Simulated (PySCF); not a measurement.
ClSe (SMILES Cl[Se+]), charge +1, singlet (an excited state: like O₂, this ion has a triplet ground state), at a GFN2-xTB geometry; CASSCF(6,4)/def2-SVP in PySCF.

Starting point, a job that works:

Input for PySCF:
```python
from pyscf import gto, scf, mcscf
import numpy

mol = gto.M(
    atom='''
Se   -0.00000000   -0.00000000   -0.67930305
Cl    0.00000000    0.00000000    1.35860610
''',
    basis='def2-svp',
    charge=1,
    verbose=4,
)

mf = scf.RHF(mol)
mf.kernel()
mc = mcscf.CASSCF(mf, 4, 6)
mc.fix_spin_(ss=0.0)
mc.kernel()
occ = numpy.linalg.eigvalsh(mc.fcisolver.make_rdm1(mc.ci, mc.ncas, mc.nelecas))[::-1]
ss = mc.fcisolver.spin_square(mc.ci, mc.ncas, mc.nelecas)[0]
print('natural occupations', occ.round(4), ' <S^2>', round(ss, 4))
```

It converges to -2858.52379 Eh.

Edit:
```diff
 mf.kernel()
-mc = mcscf.CASSCF(mf, 4, 6)
+mc = mcscf.CASSCF(mf, 4, 7)
 mc.fix_spin_(ss=0.0)
```

**Question.** What does the program do after this edit?

**Answer.** The active electrons leave an odd number for the core. The run stops with an error: `AssertionError`.

Edit:
```diff
 mf.kernel()
-mc = mcscf.CASSCF(mf, 4, 6)
+mc = mcscf.CASSCF(mf, 6, 4)
 mc.fix_spin_(ss=0.0)
```

**Question.** Predict the outcome of the edited job.

**Answer.** The numbers of orbitals and electrons are swapped; PySCF takes orbitals first. The run ends without an error, but with the wrong result: -2858.53334 Eh against -2858.52379 Eh for the correct input (-6.00 kcal/mol).
